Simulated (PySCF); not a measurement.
Al(H)2(Cl)(SH2) (AlClH4S), SMILES S.[AlH2][Cl] (of its parts, which are bonded in the computed structure), neutral, multiplicity 1.

The structure is a stationary point at B3LYP-D3(BJ)/def2-TZVP.

The numbers are results of C-PCM-ωB97X/def2-SVP in PySCF 2.14.0, not measurements.

The values are the electrostatic part of the solvation free energy, E(continuum) − E(gas) at the gas-phase geometry, in a cavity of scaled van der Waals radii (PySCF's table); cavitation and dispersion terms are not included. A continuum can't describe solvent molecules that bind to the metal. In vacuum the orbital gap is 12.23 eV. The dipole moment in vacuum is 3.97 D.

Computed values in water (ε = 78.36), cyclohexanone (ε = 15.62), acetonitrile (ε = 35.69):
```
solvent            ε  ΔG(elec) (kcal/mol)  dipole (D)  gap (eV)
-------------  -----  -------------------  ----------  --------
water          78.36                 -9.6        4.75     12.90
cyclohexanone  15.62                 -9.0        4.70     12.88
acetonitrile   35.69                 -9.4        4.73     12.89
```
